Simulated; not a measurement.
Compare A (`NC(F)[SiH3]`) with its isomer B (`FCN[SiH3]`).

Calculated with an electronic-structure code (gas phase, PBE0-D4/def2-TZVP geometries, no zero-point term in ΔE). CBS: MP2 limit from def2 TZ/QZ plus the TZ coupled-cluster correction, frozen cores. Functionals use def2-TZVPP. B3LYP here is the variant with VWN-RPA as its local correlation; programs differ in this. One conformer a species, not always the lowest.

A:

```xyz
10

N     0.223   -0.787   -1.245
C     0.678   -0.089   -0.115
F     1.314   -0.932    0.839
Si   -0.752    0.803    0.774
H    -0.501   -1.461   -1.038
H     0.962   -1.223   -1.779
H     1.452    0.621   -0.424
H    -1.857   -0.175    0.962
H    -1.225    1.933   -0.066
H    -0.294    1.310    2.091
```

B:

Z-matrix (Å, degrees):
```
C
N 1 1.404
F 1 1.402 2 112.9
H 1 1.093 2 110.2 3 118.4
H 1 1.093 2 111.3 3 -118.9
Si 2 1.733 1 123.3 3 -76.7
H 2 1.009 1 113.7 3 77.8
H 6 1.488 2 115.0 1 78.5
H 6 1.485 2 107.5 1 -161.0
H 6 1.485 2 106.5 1 -41.8
```

Question: Which isomer does CCSD(T)/CBS put lower? Give the gap. (Best estimate.)

Answer: Computed: B, by 66.9 kJ/mol.

Question: Give E(B) − E(A) in kJ/mol with B3LYP-D4, PBE-D4, B3LYP, LDA (SPW92), CCSD/def2-TZVPP, ωB97M-V, BLYP-D4. (Estimate.)

Answer: Computed: B3LYP-D4 -64.8, PBE-D4 -55.1, B3LYP -65.2, LDA (SPW92) -55.2, CCSD/def2-TZVPP -70.0, ωB97M-V -64.0, BLYP-D4 -60.1. None reverses the order clearly.

Question: Does the order hold for the free energy at 298.15 K (harmonic terms from PBE0-D4)? (An estimate is asked.)

Answer: The calculation gave: Yes: G(B) − G(A) = -66.2 kJ/mol, for one conformer each.

Largest T1 diagnostic: 0.012.

From PBE to PBE0 (25 % exact exchange), in def2-TZVPP and without D4, E(B) − E(A) moves by −6.2 kJ/mol. Leaving LDA and LC-ωPBE aside and taking each functional with its dispersion term where it has one, the values, not all of them listed here, spread over 16.4 kJ/mol, from BHLYP-D4 to PBE-D4.

Wall-clock times of runs on species here (10 atoms): BLYP-D4/def2-TZVPP single point (2 runs), 2.5 to 2.7 s each; PBE-D4/def2-TZVPP single point (2 runs), 3.1 to 3.3 s each; PBE0-D4/def2-TZVPP single point (2 runs), 3.3 to 4.2 s each; B97M-V/def2-TZVPP single point (2 runs), 12 s each; PBE0-D4/def2-TZVP relaxation (2 runs), 31 to 35 s each; PBE0-D4/def2-TZVP vibrational analysis (2 runs), 2.4 to 2.5 min each. They ran on 2 threads of Arm Neoverse V1. The hosts were shared with other jobs. The program was a development build.
